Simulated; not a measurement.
Reactions of `CC(=N)BO`.

Calculated with an electronic-structure code (gas phase, PBE0-D4/def2-TZVP geometries, no zero-point term in ΔE). CCSD(T)/CBS is the MP2 limit (def2-TZVPP, def2-QZVPP) plus CCSD(T) − MP2 in def2-TZVPP, frozen cores. This one scheme is used for every species. def2 core potentials past Kr. For Br, Ga, W outer-core shells are correlated without core-valence functions, which leaves a few kJ/mol of doubt a bond. Scalar relativity is left out up to krypton. One conformer a species, not always the lowest.

```tsv
reaction	CCSD(T)/CBS(def2) (kcal/mol)
`CC(=N)BO` + `N#CC(N)(F)[SiH3]` → `NC(F)([SiH3])BO` + `CC(=N)C#N`	?
`CC(=N)BO` + `C[O][W](=[NH])(=[NH])[OH]` → `C[O][W](=[NH])(=[NH])[O]C` + `N=CBO`	14.3
`CC(=N)BO` + `O=CCCBr` → `OBCCBr` + `CC(=N)C=O`	-3.2
`CC(=N)BO` + `OCS` → `OBSCO` + `CC=N`	-18.7
`CC(=N)BO` + NH₃ → `NBO` + `CC=N`	-25.7
`CC(=N)BO` + `[Cl][GaH2]` → `O[BH][GaH2]` + `CC(=N)Cl`	44.5
`CC(=N)BO` + `[CH3][AlH][O][SiH3]` → `C[CH2][AlH][O][SiH3]` + `N=CBO`	?
`CC(=N)BO` + `C=C(N)S` → `C=C(N)SBO` + `CC=N`	-20.9
`CC(=N)BO` + `CCBNC` → `CCBBO` + `CNC(C)=N`	?
`CC(=N)BO` + HCl → `CC(=N)Cl` + `BO`	7.8
```

(1) Fill in the missing values. (An estimate is asked.)

Largest T1 diagnostic: 0.020, for `C[O][W](=[NH])(=[NH])[OH]`.

Answers

(1) The calculation gave: `CC(=N)BO` + `N#CC(N)(F)[SiH3]` → `NC(F)([SiH3])BO` + `CC(=N)C#N`: -0.3 kcal/mol; `CC(=N)BO` + `[CH3][AlH][O][SiH3]` → `C[CH2][AlH][O][SiH3]` + `N=CBO`: +6.4 kcal/mol; `CC(=N)BO` + `CCBNC` → `CCBBO` + `CNC(C)=N`: +41.8 kcal/mol.

Wall-clock times of runs on species here (2 to 15 atoms): PBE0-D4/def2-TZVPP single point (27 runs), 0.2 to 11 s each on 2 to 4 threads, plus one NVIDIA H100 GPU for 2 of the runs; PBE0-D4/def2-TZVP vibrational analysis (17 runs), 1.5 s to 3.6 min each on 2 to 4 threads, plus one NVIDIA H100 GPU for one of the runs. They ran on various AMD EPYC, Arm Neoverse and Intel Xeon processors (where recorded). Some hosts and some GPUs were shared with other jobs. The program was a development build.
